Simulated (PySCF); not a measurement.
H3Ge, charge +1, singlet, at a GFN2-xTB geometry (a state made from the parent by changing its charge); DF-B97M-V/def2-SVPD (PySCF).

Input for PySCF:
```python
from pyscf import gto, scf, dft

mol = gto.Mole()
mol.atom = '''
    Ge    0.00000000   -0.00000000    0.00000000
    H    -0.88971183   -1.24841201    0.02427913
    H    -0.63613082    1.39498595    0.00780546
    H     1.52584266   -0.14657395   -0.03208459
'''
mol.basis = 'def2-svpd'
mol.charge = 1
mol.verbose = 4
mol.build()

mf = dft.RKS(mol)
mf.xc = 'b97m_v'
mf = mf.density_fit(auxbasis='def2-universal-jkfit')
mf.kernel()
```

The log (banner, timings and long lists left out):

```
PySCF version 2.14.0

[INPUT] verbose = 4
[INPUT] num. atoms = 4
[INPUT] num. electrons = 34
[INPUT] charge = 1
[INPUT] spin (= nelec alpha-beta = 2S) = 0
[INPUT] symmetry False subgroup None
[INPUT] Mole.unit = angstrom
[INPUT] Symbol           X                Y                Z      unit          X                Y                Z       unit  Magmom
[INPUT]  1 Ge     0.000000000000   0.000000000000   0.000000000000 AA    0.000000000000   0.000000000000   0.000000000000 Bohr   0.0
[INPUT]  2 H     -0.889711830000  -1.248412010000   0.024279130000 AA   -1.681311688486  -2.359156789518   0.045880906243 Bohr   0.0
[INPUT]  3 H     -0.636130820000   1.394985950000   0.007805460000 AA   -1.202113029195   2.636141393116   0.014750181676 Bohr   0.0
[INPUT]  4 H      1.525842660000  -0.146573950000  -0.032084590000 AA    2.883424736578  -0.276984622496  -0.060631087919 Bohr   0.0

nuclear repulsion = 33.7317362085233
number of shells = 26
number of NR pGTOs = 110
number of NR cGTOs = 62
basis = def2-svpd
ecp = {}

******** <class 'pyscf.df.df_jk.DFRKS'> ********
method = DFRKS
initial guess = minao
damping factor = 0
level_shift factor = 0
DIIS = <class 'pyscf.scf.diis.CDIIS'>
diis_start_cycle = 1
diis_space = 8
diis_damp = 0
SCF conv_tol = 1e-09
SCF conv_tol_grad = None
SCF max_cycles = 50
direct_scf = False
XC library pyscf.dft.libxc version 7.1.2
    S. Lehtola, C. Steigemann, M. J. T. Oliveira, and M. A. L. Marques,  SoftwareX 7, 1–5 (2018)
XC functionals = b97m_v
    N. Mardirossian and M. Head-Gordon,  J. Chem. Phys. 142, 074111 (2015)
radial grids:
    Treutler-Ahlrichs [JCP 102, 346 (1995); DOI:10.1063/1.469408] (M4) radial grids

becke partition: Becke, JCP 88, 2547 (1988); DOI:10.1063/1.454033
pruning grids: <function nwchem_prune>
grids dens level: 3
symmetrized grids: False
atomic radii adjust function: <function treutler_atomic_radii_adjust>
** Following is NLC and NLC Grids **
NLC functional = b97m_v
radial grids:
    Treutler-Ahlrichs [JCP 102, 346 (1995); DOI:10.1063/1.469408] (M4) radial grids

becke partition: Becke, JCP 88, 2547 (1988); DOI:10.1063/1.454033
pruning grids: <function nwchem_prune>
grids dens level: 3
symmetrized grids: False
atomic radii adjust function: <function treutler_atomic_radii_adjust>
small_rho_cutoff = 0
Set gradient conv threshold to 3.16228e-05
Initial guess from minao.
tot grids = 50064
tot grids = 50064
init E= -2077.34867423344
  HOMO = -0.360370714468189  LUMO = -0.138461680989157  gap/eV = 6.03845
cycle= 1 E= -2077.7638579283  delta_E= -0.415  |g|= 0.454  |ddm|= 1.83
  HOMO = -0.62885195139945  LUMO = -0.455798550193588  gap/eV = 4.70902
cycle= 2 E= -2077.76574107043  delta_E= -0.00188  |g|= 0.555  |ddm|= 1.11
  HOMO = -0.605508774572488  LUMO = -0.413929083270708  gap/eV = 5.21315
cycle= 3 E= -2077.80359240686  delta_E= -0.0379  |g|= 0.0295  |ddm|= 0.501
  HOMO = -0.598733609294731  LUMO = -0.402927234325348  gap/eV = 5.32816
cycle= 4 E= -2077.80398079784  delta_E= -0.000388  |g|= 0.00375  |ddm|= 0.0808
  HOMO = -0.598028234084061  LUMO = -0.402901221650456  gap/eV = 5.30968
cycle= 5 E= -2077.80398507065  delta_E= -4.27e-06  |g|= 0.000214  |ddm|= 0.00633
  HOMO = -0.598194971832775  LUMO = -0.402989032840492  gap/eV = 5.31182
cycle= 6 E= -2077.80398509054  delta_E= -1.99e-08  |g|= 2.86e-05  |ddm|= 0.000432
  HOMO = -0.598183906292407  LUMO = -0.402985395745971  gap/eV = 5.31162
cycle= 7 E= -2077.80398509078  delta_E= -2.36e-10  |g|= 7.23e-07  |ddm|= 3.75e-05
  HOMO = -0.598183534588058  LUMO = -0.402985018009827  gap/eV = 5.31162
Extra cycle  E= -2077.80398509077  delta_E= 9.55e-12  |g|= 3.7e-07  |ddm|= 1.76e-06
converged SCF energy = -2077.80398509077
```
